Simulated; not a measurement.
Isolated molecules relaxed with PBE0-D4/def2-TZVP; ΔE leaves out vibrations. CCSD(T)/CBS adds triple-zeta CCSD(T) − MP2 to the extrapolated MP2 energy (def2 sets, frozen cores). DFT in def2-TZVPP. One conformer a species, not always the lowest.

`CC(C)(C)O[Si]OC(C)(C)C` + `CCN` → `CCNC(C)(C)C` + `CC(C)(C)O[Si]O`  (substitution at a C–O bond)

`CC(C)(C)O[Si]OC(C)(C)C`:

Cartesian coordinates in Å:
```
C -0.450 0.846 -2.262
C 0.409 1.803 -1.449
C 0.523 3.146 -2.152
C 1.789 1.217 -1.192
O -0.233 2.070 -0.196
Si -0.731 1.272 1.137
O -0.320 -0.295 0.786
C -0.490 -1.503 1.525
C 0.851 -2.220 1.498
C -1.549 -2.324 0.804
C -0.915 -1.232 2.961
H -0.006 0.683 -3.247
H -1.449 1.263 -2.402
H -0.537 -0.115 -1.755
H 1.006 3.032 -3.125
H 1.111 3.840 -1.549
H -0.468 3.578 -2.304
H 2.318 1.066 -2.137
H 2.379 1.897 -0.575
H 1.708 0.258 -0.680
H 0.787 -3.182 2.011
H 1.615 -1.615 1.991
H 1.164 -2.396 0.467
H -2.506 -1.798 0.807
H -1.254 -2.495 -0.233
H -1.686 -3.293 1.290
H -1.878 -0.717 3.000
H -0.177 -0.612 3.477
H -1.010 -2.174 3.505
```

`CCN`:

```xyz
10

C    -0.477   -0.576    0.769
C     0.648    0.022   -0.062
N     0.236    0.885   -1.156
H    -0.089   -1.212    1.571
H    -1.139   -1.187    0.148
H    -1.083    0.210    1.229
H     1.261   -0.781   -0.483
H     1.316    0.600    0.585
H    -0.312    1.662   -0.804
H    -0.363    0.378   -1.797
```

`CCNC(C)(C)C`:

Z-matrix (Å, degrees):
```
C
C 1 1.521
H 1 1.092 2 111.8
H 1 1.094 2 111.0 3 -120.9
H 1 1.094 2 110.5 3 120.1
N 2 1.453 1 114.8 3 -62.3
H 2 1.097 1 108.6 3 175.5
H 2 1.093 1 109.7 3 60.7
C 6 1.463 2 118.9 1 98.8
H 6 1.012 2 110.0 1 -28.8
C 9 1.526 6 109.0 2 71.1
C 9 1.523 6 106.3 2 -171.7
C 9 1.532 6 113.9 2 -51.4
H 11 1.092 9 110.1 6 55.7
H 11 1.093 9 111.7 6 -64.4
H 11 1.093 9 110.6 6 176.0
H 12 1.092 9 110.3 6 -56.7
H 12 1.095 9 110.8 6 63.2
H 12 1.092 9 110.9 6 -177.3
H 13 1.093 9 111.4 6 61.0
H 13 1.093 9 110.8 6 -179.4
H 13 1.093 9 110.8 6 -59.5
```

`CC(C)(C)O[Si]O`:

```xyz
17

C    -0.709    1.072    0.983
C     0.081    0.272   -0.041
C    -0.273    0.717   -1.451
C     1.574    0.417    0.208
O    -0.217   -1.124    0.038
Si   -1.236   -1.983    1.016
O    -0.947   -3.493    0.422
H    -0.461    2.132    0.899
H    -1.785    0.961    0.827
H    -0.478    0.748    2.001
H     0.273    0.119   -2.184
H    -0.017    1.769   -1.600
H    -1.343    0.593   -1.633
H     2.136   -0.184   -0.509
H     1.883    1.460    0.108
H     1.827    0.077    1.215
H    -0.310   -3.555   -0.298
```

| level | ΔE (kJ/mol) |
| --- | --- |
| PBE-D4 | 1.8 |
| BHLYP-D4 | 8.0 |
| CAM-B3LYP | 2.5 |
| MP2/def2-TZVPP | -7.1 |

Q: What does CCSD(T)/CBS give? (An estimate is asked.)

A: Computed: -3.4 kJ/mol. The listed levels differ from it by 5.2, 11.4, 5.9, -3.7 kJ/mol.

Largest T1 diagnostic among the species: 0.013.

At CCSD(T), def2-SVP lies +8.0 kJ/mol from the extrapolated value and def2-TZVPP +1.1 kJ/mol. In def2-TZVPP, CCSD(T) changes the Hartree–Fock value by −10.9 kJ/mol (the triples alone add −0.2 kJ/mol) and MP2 changes it by −15.6 kJ/mol. The D4 term adds +3.8 kJ/mol with B3LYP and +2.8 kJ/mol with PBE0; it sums over pairs of atoms, weighted by their polarisabilities, and B3LYP, whose exchange is more repulsive, gets the larger term.

B3LYP here is the variant with VWN-RPA as its local correlation; programs differ in this.

CCSD(T)/CBS has its own doubt, a few kJ/mol and more with outer-core shells, so smaller differences from it don't rank the levels.

Wall-clock times of runs on species here (10 to 29 atoms): PBE0-D4/def2-TZVPP single point (4 runs), 1.2 to 13 s each on 2 to 4 threads, plus one NVIDIA H100 GPU for 3 of the runs; PBE-D4/def2-TZVPP single point (4 runs), 1.2 to 15 s each on 2 to 4 threads, plus one NVIDIA H100 GPU for 3 of the runs; BHLYP-D4/def2-TZVPP single point (4 runs), 1.1 to 13 s each on 2 to 4 threads, plus one NVIDIA H100 GPU for 3 of the runs; PBE0-D4/def2-TZVP relaxation (4 runs), 7.5 to 43 s each on 2 to 4 threads, plus one NVIDIA H100 GPU for 3 of the runs; CCSD(T)/def2-TZVPP single point (4 runs), 19 s to 7.5 min each on 2 to 4 threads, plus one NVIDIA H100 GPU for 3 of the runs; PBE0-D4/def2-TZVP vibrational analysis, 47 s on 2 threads. The processor was AMD EPYC 7R13 (where recorded). Some hosts and some GPUs were shared, and the program was a development build.
